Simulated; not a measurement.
Reactions of `C[SiH2][GeH3]`.

Computed with an electronic-structure code on PBE0-D4/def2-TZVP structures; ΔE is electronic, products minus reactants. CBS: MP2 limit from def2 TZ/QZ plus the TZ coupled-cluster correction, frozen cores. This one scheme is used for every species. For Ge outer-core shells are correlated without core-valence functions, which leaves a few kJ/mol of doubt a bond. Scalar relativity is left out up to krypton. One conformer a species, not always the lowest.

Order these by ΔE at CCSD(T)/CBS, lowest first. (Best estimate.)
A. `C[SiH2][GeH3]` + `O[SiH3]` → `[SiH3][O][GeH3]` + `C[SiH3]`
B. `C[SiH2][GeH3]` + `BC(O)[SiH3]` → `BC([SiH3])OC` + `[SiH3][GeH3]`
C. `C[SiH2][GeH3]` + `NCS` → `SC[NH][GeH3]` + `C[SiH3]`
D. `C[SiH2][GeH3]` + CH₃OH → `CO[SiH2][GeH3]` + CH₄
E. `C[SiH2][GeH3]` + `BN[SiH3]` → `BN([SiH3])[SiH2]C` + GeH₄

D (-0.93 eV), E (-0.34 eV), A (-0.19 eV), C (+0.05 eV), B (+0.86 eV).

Largest T1 diagnostic: 0.013, for `BC([SiH3])OC`.

Wall times of runs on species here: PBE0-D4/def2-TZVP vibrational analysis (13 runs), 1.7 s to 3.1 min each. They ran on 2 to 4 threads of various AMD EPYC and Arm Neoverse processors (where recorded), plus one NVIDIA H100 GPU for one of the runs. Some shared hosts and GPUs; development build.
